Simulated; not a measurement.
The numbers below are computed, except where a source is named.
Minus the highest occupied eigenvalue as an estimate of the ionisation energy, Ho20+ to Ho39+. The LB94 potential has the -1/r tail that LDA and GGA lack but no energy functional. Level of theory: Dirac Kohn-Sham, LB94 model potential, spin-unpolarised, spherical densities, finite nucleus; open shells fill j = l - 1/2 first; Fermi nuclear charge, rms radius 5.2022 fm (a radial shooting solver on a logarithmic mesh with Libxc functionals).

| species | configuration | HOMO | -e(HOMO) (eV) | <r> (bohr) | IE, NIST (eV) | kind |
|---|---|---|---|---|---|---|
| Ho20+ | [Kr] 4d10 4f1 | 4f5/2 | 513.83 | 0.545 | 510 | theory |
| Ho21+ | [Kr] 4d10 | 4d5/2 | 714.10 | 0.540 | 715 | theory |
| Ho22+ | [Kr] 4d9 | 4d5/2 | 755.61 | 0.535 | 755 | theory |
| Ho23+ | [Kr] 4d8 | 4d5/2 | 797.78 | 0.529 | 797 | theory |
| Ho24+ | [Kr] 4d7 | 4d5/2 | 840.62 | 0.524 | 842 | theory |
| Ho25+ | [Kr] 4d6 | 4d5/2 | 884.13 | 0.518 | 885 | theory |
| Ho26+ | [Kr] 4d5 | 4d5/2 | 928.29 | 0.513 | 929 | theory |
| Ho27+ | [Kr] 4d4 | 4d3/2 | 983.83 | 0.501 | 985 | theory |
| Ho28+ | [Kr] 4d3 | 4d3/2 | 1029.8 | 0.496 | 1029 | theory |
| Ho29+ | [Kr] 4d2 | 4d3/2 | 1076.4 | 0.491 | 1077 | theory |
| Ho30+ | [Kr] 4d1 | 4d3/2 | 1123.7 | 0.486 | 1122 | theory |
| Ho31+ | [Kr] | 4p3/2 | 1301.7 | 0.489 | 1300 | theory |
| Ho32+ | [Ar] 3d10 4s2 4p5 | 4p3/2 | 1349.6 | 0.486 | 1346 | theory |
| Ho33+ | [Ar] 3d10 4s2 4p4 | 4p3/2 | 1397.9 | 0.482 | 1395 | theory |
| Ho34+ | [Ar] 3d10 4s2 4p3 | 4p3/2 | 1446.7 | 0.478 | 1443 | theory |
| Ho35+ | [Ar] 3d10 4s2 4p2 | 4p1/2 | 1555.5 | 0.456 | 1545 | theory |
| Ho36+ | [Ar] 3d10 4s2 4p1 | 4p1/2 | 1607.3 | 0.452 | 1598 | theory |
| Ho37+ | [Ar] 3d10 4s2 | 4s1/2 | 1738.2 | 0.452 | 1719 | theory |
| Ho38+ | [Ar] 3d10 4s1 | 4s1/2 | 1791.1 | 0.449 | 1774 | semi-emp. |
| Ho39+ | [Ar] 3d10 | 3d5/2 | 3001.2 | 0.203 | 3018 | theory |

Reference values: NIST Atomic Spectra Database (exp. = measured, semi-emp. = semi-empirical, theory = theoretical value adopted there). Spin polarisation and multiplet splitting are left out.

Beside tabulated values, note that spin-unpolarised runs miss the spin-polarisation part of the exchange energy of open shells.

Cost: 20 timed runs behind this needed 0.07 to 0.11 s of wall time each (median 0.095 s), on one thread (processor not recorded).
